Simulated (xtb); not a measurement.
xtb input:

```bash
xtb mol.xyz --gfn 2 --ohess tight --chrg 0 --uhf 1
```
mol.xyz:
```
16

C     -1.51694164     0.31576933     0.32424361
C     -1.04111578    -1.09417059    -0.14222618
C      0.41458050    -1.03641315    -0.44672729
C      0.86475671     0.15624620     0.39688579
C     -0.28247293     1.12552478     0.18396117
N      2.15234721     0.71833652    -0.04769244
H     -1.86425438     0.25835232     1.33230819
H     -2.27494063     0.69104768    -0.37774989
H     -1.22334883    -1.80675857     0.70766756
H     -1.61266404    -1.45478306    -0.97678170
H      0.58587905    -0.84847244    -1.53891751
H      0.98242708    -1.96186263    -0.19885384
H     -0.28458822     1.97140983     0.95746674
H     -0.19686950     1.62499416    -0.74849740
H      2.41855224     1.50004930     0.54449637
H      2.86106932     0.01720907     0.11327790
```

Q: What final total energy does it print?

A: -18.66226 Eh (GFN2-xTB).
